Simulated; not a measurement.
Reactions of ClH₅O₃SSi₂ (`O[SiH](O)S[SiH](O)Cl`).

Calculated with an electronic-structure code (gas phase, PBE0-D4/def2-TZVP geometries, no zero-point term in ΔE). CCSD(T)/CBS adds triple-zeta CCSD(T) − MP2 to the extrapolated MP2 energy (def2 sets, frozen cores). This one scheme is used for every species. One conformer a species, not always the lowest.

```tsv
reaction	MP2/CBS(def2) (kJ/mol)	CCSD(T)/CBS(def2) (kJ/mol)
`O[SiH](O)S[SiH](O)Cl` + `C[SiH3]` → `C[SiH2][SiH](O)Cl` + `O[SiH](O)S`	93	83
`O[SiH](O)S[SiH](O)Cl` + CH₃OH → `CO[SiH](O)O` + `O[SiH](S)Cl`	-38	-43
`O[SiH](O)S[SiH](O)Cl` + `C[SiH](O)O` → `C[Si@@H](O)O[Si@H](O)Cl` + `O[SiH](O)S`	-57	-63
`O[SiH](O)S[SiH](O)Cl` + H–F → `O[SiH](O)S[SiH](O)F` + HCl	-42	-49
`O[SiH](O)S[SiH](O)Cl` + `CN[SiH3]` → `CN([SiH3])[SiH](O)O` + `O[SiH](S)Cl`	2	-2
`O[SiH](O)S[SiH](O)Cl` + `C[SiH2]O` → `C[Si@@H](O)[Si@H](O)Cl` + `O[SiH](O)S`	102	91
`O[SiH](O)S[SiH](O)Cl` + `O[Si](O)(F)F` → `O[SiH](Cl)O[Si](O)(F)F` + `O[SiH](O)S`	-52	-59
`O[SiH](O)S[SiH](O)Cl` → `O[SiH](S)Cl` + `O[Si]O`	228	210
`O[SiH](O)S[SiH](O)Cl` + `FC[SiH3]` → `O[SiH](Cl)CF` + `O[SiH](O)S[SiH3]`	7	5
`O[SiH](O)S[SiH](O)Cl` + `N[SiH](O)Cl` → `O[Si@@H](Cl)N[Si@@H](O)Cl` + `O[SiH](O)S`	2	-3
```

Largest T1 diagnostic: 0.015, for `O[Si]O`.

Wall times of runs on species here: PBE0-D4/def2-TZVP vibrational analysis (17 runs), 1.2 s to 3.2 min each. They ran on 2 to 4 threads of Arm Neoverse V1 or Arm Neoverse V2 (where recorded), plus one NVIDIA H100 GPU for one of the runs. Some shared hosts and GPUs; development build.
